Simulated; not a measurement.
Reactions of C₃H₈OS (`COCSC`).

Calculated with an electronic-structure code (gas phase, PBE0-D4/def2-TZVP geometries, no zero-point term in ΔE). CCSD(T)/CBS adds triple-zeta CCSD(T) − MP2 to the extrapolated MP2 energy (def2 sets, frozen cores). This one scheme is used for every species, atoms too. DFT in def2-TZVPP. B3LYP here is the variant with VWN-RPA as its local correlation; programs differ in this. No spin–orbit coupling; open shells (•) take unrestricted orbitals. Spin–orbit coupling would lower the free atoms: a little for C, O, S. Each species was taken in one conformer, which may not be the lowest. Close contacts that the SMILES don't draw, and that count in the energies: Al···S 2.49 Å in `CSC[CH2][AlH2]`.

```csv
reaction,B3LYP-D4 (kJ/mol),CCSD(T)/CBS(def2) (kJ/mol)
`COCSC` → 3 C• + 8 H• + O• + S•,4824,4825
`COCSC` → `[CH2]SC`• + `C[O]`•,326,363
`COCSC` + H₂S → CH₃SH + `CSCO`,-23,-28
`COCSC` → `COC(C)S`,-14,-18
`COCSC` + `C=C=C[SiH3]` → `C=C=C[SiH2]C` + `COCS`,-46,-47
`COCSC` + NH₃ → `COCN` + CH₃SH,19,22
`COCSC` → `OCCCS`,-26,-39
`COCSC` + `CCC` → `CCCCOC` + CH₃SH,9,3
`COCSC` + `[CH3][AlH2]` → `CSC[CH2][AlH2]` + CH₃OH,-43,-55
`COCSC` → `[CH2]` (triplet) + `CSCO`,392,394
```

Largest T1 diagnostic: 0.019, for `C[O]`•.

Wall times of runs on species here: PBE0-D4/def2-TZVP vibrational analysis (13 runs), 1.9 s to 3.2 min each. They ran on 2 to 4 threads of various AMD EPYC, Arm Neoverse and Intel Xeon processors (where recorded). Some shared hosts; development build.
